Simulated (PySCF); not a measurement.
Can point charges reproduce the dipole moment of `FB(F)CCC1CC1`?

Coordinates (PBE0-D3(BJ)/def2-SVP, Å) and charges (e) from the PBE0/pcSseg-1 density (PySCF):

```json
{"atom": "F1", "x": "3.013", "y": "1.570", "z": "-0.005", "Mulliken": "-0.2918", "IAO": "-0.3156", "Hirshfeld": "-0.1376", "ESP-fitted": "-0.3432"}
{"atom": "B2", "x": "2.859", "y": "0.267", "z": "0.155", "Mulliken": "+0.7642", "IAO": "+0.7415", "Hirshfeld": "+0.3205", "ESP-fitted": "+0.8479"}
{"atom": "F3", "x": "3.966", "y": "-0.424", "z": "0.367", "Mulliken": "-0.2880", "IAO": "-0.3169", "Hirshfeld": "-0.1445", "ESP-fitted": "-0.3499"}
{"atom": "C4", "x": "1.464", "y": "-0.427", "z": "0.099", "Mulliken": "-0.4918", "IAO": "-0.4565", "Hirshfeld": "-0.1482", "ESP-fitted": "-0.3556"}
{"atom": "C5", "x": "0.267", "y": "0.497", "z": "-0.094", "Mulliken": "-0.1660", "IAO": "-0.2340", "Hirshfeld": "-0.0640", "ESP-fitted": "-0.1277"}
{"atom": "C6", "x": "-1.049", "y": "-0.237", "z": "-0.105", "Mulliken": "-0.2955", "IAO": "-0.1258", "Hirshfeld": "-0.0389", "ESP-fitted": "-0.0205"}
{"atom": "C7", "x": "-1.713", "y": "-0.603", "z": "1.190", "Mulliken": "-0.2097", "IAO": "-0.2946", "Hirshfeld": "-0.0925", "ESP-fitted": "-0.2647"}
{"atom": "C8", "x": "-2.312", "y": "0.455", "z": "0.308", "Mulliken": "-0.1989", "IAO": "-0.2892", "Hirshfeld": "-0.0910", "ESP-fitted": "-0.4236"}
{"atom": "H9", "x": "1.350", "y": "-1.029", "z": "1.020", "Mulliken": "+0.1499", "IAO": "+0.1619", "Hirshfeld": "+0.0477", "ESP-fitted": "+0.0697"}
{"atom": "H10", "x": "1.510", "y": "-1.183", "z": "-0.708", "Mulliken": "+0.1468", "IAO": "+0.1607", "Hirshfeld": "+0.0495", "ESP-fitted": "+0.0848"}
{"atom": "H11", "x": "0.382", "y": "1.066", "z": "-1.032", "Mulliken": "+0.1319", "IAO": "+0.1351", "Hirshfeld": "+0.0372", "ESP-fitted": "+0.0568"}
{"atom": "H12", "x": "0.250", "y": "1.254", "z": "0.710", "Mulliken": "+0.1096", "IAO": "+0.1273", "Hirshfeld": "+0.0383", "ESP-fitted": "+0.1053"}
{"atom": "H13", "x": "-1.146", "y": "-0.972", "z": "-0.914", "Mulliken": "+0.1217", "IAO": "+0.1346", "Hirshfeld": "+0.0424", "ESP-fitted": "+0.1219"}
{"atom": "H14", "x": "-1.228", "y": "-0.282", "z": "2.118", "Mulliken": "+0.1260", "IAO": "+0.1385", "Hirshfeld": "+0.0438", "ESP-fitted": "+0.1434"}
{"atom": "H15", "x": "-2.224", "y": "-1.567", "z": "1.265", "Mulliken": "+0.1318", "IAO": "+0.1454", "Hirshfeld": "+0.0457", "ESP-fitted": "+0.1237"}
{"atom": "H16", "x": "-3.236", "y": "0.224", "z": "-0.227", "Mulliken": "+0.1314", "IAO": "+0.1459", "Hirshfeld": "+0.0465", "ESP-fitted": "+0.1716"}
{"atom": "H17", "x": "-2.234", "y": "1.497", "z": "0.633", "Mulliken": "+0.1284", "IAO": "+0.1417", "Hirshfeld": "+0.0454", "ESP-fitted": "+0.1601"}
```

What dipole does each set of charges give (1 e·Å = 4.803 D), and what does the density give?

The full density gives (-1.52, -0.74, -0.14) D, 1.70 D in size; dipole vectors point from the negative to the positive end.

```json
{"scheme": "Mulliken", "μx": "-1.29", "μy": "-0.42", "μz": "0.32", "size (D)": "1.40", "share of the full size (%)": "82", "angle to the full dipole (°)": "20"}
{"scheme": "IAO", "μx": "-1.95", "μy": "-1.03", "μz": "-0.17", "size (D)": "2.21", "share of the full size (%)": "130", "angle to the full dipole (°)": "2"}
{"scheme": "Hirshfeld", "μx": "-0.91", "μy": "-0.39", "μz": "-0.06", "size (D)": "0.99", "share of the full size (%)": "58", "angle to the full dipole (°)": "3"}
{"scheme": "ESP-fitted", "μx": "-1.59", "μy": "-0.76", "μz": "-0.11", "size (D)": "1.77", "share of the full size (%)": "104", "angle to the full dipole (°)": "1"}
```

Which set comes closest?

Length of the difference vector: ESP-fitted 0.08 D, IAO 0.52 D, Mulliken 0.60 D, Hirshfeld 0.71 D. Closest: ESP-fitted. The schemes that divide the density aren't constrained to reproduce the dipole.

What is left for the Hirshfeld atoms' own dipoles?

The Hirshfeld atoms' densities add up to the full density, so μ = Σ q r + Σ (atomic dipoles). The atomic dipoles sum to (-1.52, -0.74, -0.14) − (-0.91, -0.39, -0.06) = (-0.61, -0.35, -0.08) D, 0.71 D in size.

With the origin at the mean of the coordinates, (-0.005, 0.006, 0.281) Å, which are the largest single terms, by size, of the ESP-fitted dipole along the direction of the full one?

B2 -10.86, F3 +5.67, F1 +5.54, C8 -3.80, H16 +2.34 D; all 17 atoms together +1.77 D. The single terms depend on the origin, their sum doesn't.

Give the size of the full dipole in other units.

1.70 D = 0.667 au = 0.353 e·Å = 5.66 × 10⁻³⁰ C·m.

The structure is a single PBE0-D3(BJ)/def2-SVP conformer in the gas phase; no vibrational or solvent corrections.

The values belong to the conformer `[F:1][B:2]([F:3])[CH2:4][CH2:5][CH:6]1[CH2:7][CH2:8]1`: F1–B2–C4–C5 -3°, B2–C4–C5–C6 -179°, C4–C5–C6–C7 82°.

Cost: the PBE0/pcSseg-1 NMR shielding run behind this (17 atoms in its input) needed 19 s on one thread of Arm Neoverse V2, with a peak memory of 1 GiB. The host was shared with other jobs.
